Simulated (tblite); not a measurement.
Input of a run (GFN2-xTB geometry optimisation, gas phase (tblite 0.8.0)), started from a force field or distance geometry:
```
{"job": {"kind": "relax", "xc": "GFN2-xTB", "basis": "xTB"}, "charge": 0, "multiplicity": 1}
N     -1.829700     1.649000     0.349300
C     -0.946500     0.617800    -0.075300
C     -1.519500    -0.788200     0.064300
C     -0.242600    -1.580900    -0.103300
N      0.810700    -0.762500     0.438800
Si     1.976800    -0.230000    -0.822000
O      3.026300     0.890200    -0.020500
C      0.209300     0.469700     0.936900
H     -1.441300     2.557100    -0.011600
H     -2.811900     1.545600     0.002600
H     -0.566100     0.745900    -1.104800
H     -2.275200    -1.016800    -0.712800
H     -1.945000    -0.976700     1.078400
H     -0.300200    -2.520800     0.514400
H     -0.137900    -1.804700    -1.176900
H      2.804700    -1.375300    -1.175600
H      1.337500     0.400400    -1.966700
H      3.132300     0.609300     0.939600
H     -0.178900     0.251600     1.948900
H      0.892000     1.329800     0.893100
```

Output (eV, eV/Å):
```
step      E/eV     max force
  0    -717.32434    2.927
  1    -717.70597    1.339
  2    -717.81581    0.688
  3    -717.86598    0.794
  4    -717.93048    0.573
  5    -717.95490    0.498
  6    -717.99587    0.471
  7    -718.02496    0.407
  8    -718.04633    0.299
  9    -718.06503    0.363
 10    -718.08768    0.358
 11    -718.11415    0.487
 12    -718.14108    0.402
 13    -718.16202    0.299
 14    -718.17758    0.282
 15    -718.19180    0.330
 16    -718.20603    0.329
 17    -718.21853    0.224
 18    -718.22843    0.199
 19    -718.23599    0.196
 20    -718.24315    0.222
 21    -718.25040    0.184
 22    -718.25724    0.186
 23    -718.26470    0.226
 24    -718.27452    0.311
 25    -718.28642    0.301
 26    -718.29833    0.284
 27    -718.30828    0.229
 28    -718.31613    0.231
 29    -718.32269    0.217
 30    -718.32813    0.188
 31    -718.33206    0.235
 32    -718.33593    0.181
 33    -718.33917    0.148
 34    -718.34180    0.088
 35    -718.34288    0.105
 36    -718.34457    0.105
 37    -718.34639    0.103
 38    -718.34863    0.084
 39    -718.35031    0.080
 40    -718.35134    0.065
 41    -718.35205    0.061
 42    -718.35282    0.057
 43    -718.35368    0.053
 44    -718.35447    0.058
 45    -718.35504    0.049
 46    -718.35544    0.041
 47    -718.35579    0.040
 48    -718.35616    0.038
 49    -718.35655    0.040
 50    -718.35697    0.052
 51    -718.35744    0.059
 52    -718.35795    0.054
 53    -718.35841    0.055
 54    -718.35876    0.039
 55    -718.35904    0.037
 56    -718.35936    0.037
 57    -718.35977    0.049
 58    -718.36024    0.045
 59    -718.36064    0.042
 60    -718.36097    0.040
 61    -718.36130    0.047
 62    -718.36173    0.059
 63    -718.36225    0.046
 64    -718.36279    0.046
 65    -718.36328    0.050
 66    -718.36385    0.062
 67    -718.36441    0.062
 68    -718.36498    0.046
 69    -718.36537    0.046
 70    -718.36577    0.047
 71    -718.36626    0.061
 72    -718.36685    0.052
 73    -718.36736    0.056
 74    -718.36779    0.061
 75    -718.36823    0.065
 76    -718.36894    0.063
 77    -718.37036    0.055
 78    -718.37107    0.060
 79    -718.37191    0.068
 80    -718.37275    0.072
 81    -718.37277    0.172
 82    -718.37502    0.094
 83    -718.37652    0.087
 84    -718.37954    0.114
 85    -718.38041    0.074
 86    -718.38151    0.068
 87    -718.38330    0.171
 88    -718.38426    0.105
 89    -718.38504    0.054
 90    -718.38557    0.061
 91    -718.38596    0.048
 92    -718.38649    0.047
 93    -718.38697    0.051
 94    -718.38761    0.047
 95    -718.38798    0.038
 96    -718.38821    0.035
 97    -718.38839    0.036
 98    -718.38866    0.034
 99    -718.38895    0.035
100    -718.38919    0.027
101    -718.38934    0.028
102    -718.38946    0.026
103    -718.38962    0.032
104    -718.38982    0.026
105    -718.39000    0.027
106    -718.39011    0.023
107    -718.39019    0.019
108    -718.39026    0.017
109    -718.39036    0.019
110    -718.39044    0.022
111    -718.39052    0.020
112    -718.39058    0.021
113    -718.39064    0.018
114    -718.39069    0.018
115    -718.39077    0.020
116    -718.39087    0.020
117    -718.39099    0.020
118    -718.39110    0.022
119    -718.39117    0.020
120    -718.39123    0.016
121    -718.39128    0.021
122    -718.39133    0.019
123    -718.39139    0.023
124    -718.39147    0.020
125    -718.39155    0.018
126    -718.39162    0.016
127    -718.39167    0.016
128    -718.39171    0.014
129    -718.39174    0.011
130    -718.39176    0.010
```

Q: Summarise the run.

A: The energy falls by 103.0 kJ/mol over 130 L-BFGS steps, the largest force on an atom goes from 2.93 to 0.010 eV/Å, and the atoms move by 0.754 Å rms after alignment. The bond that changes most is Si6–O7 (oxygen-bound silicon to silanol oxygen), which shortens by 0.107 Å. Bonds longer at the end by more than 0.005 Å: 6 of 20; shorter: 12. Among the angles that change most is Si6–N5–C8, from 104.9° to 121.8°. Among the dihedrals that turn most is H13–C3–C4–N5, from -86° to -148°. The energy never rose by more than 1e-5 eV on the way. The first step brought 36 % of the lowering.

Q: What are the final bond lengths?

A: N1–C2 1.454 Å, C2–C3 1.542 Å, C3–C4 1.535 Å, C4–N5 1.445 Å, N5–Si6 1.722 Å, Si6–O7 1.625 Å, N5–C8 1.445 Å, C2–C8 1.545 Å, N1–H9 1.015 Å, N1–H10 1.015 Å, C2–H11 1.104 Å, C3–H12 1.090 Å, C3–H13 1.088 Å, C4–H14 1.097 Å, C4–H15 1.088 Å, Si6–H16 1.463 Å, Si6–H17 1.463 Å, O7–H18 0.953 Å, C8–H19 1.098 Å, C8–H20 1.089 Å. Numbering counts from 1 in the input's order; the species is `N[C@@H]1CCN([SiH2]O)C1`.

The run took 0.81 s wall on one thread of an Arm Neoverse V2, on a shared host.

Its GFN2-xTB frequencies are all real (lowest 46 cm⁻¹). One conformer, not necessarily the lowest. 3 starts were optimised and ended at 0.00, 0.01 and 1.43 kcal/mol (GFN2-xTB); the lowest of these is shown.

All values are computed, not measured.
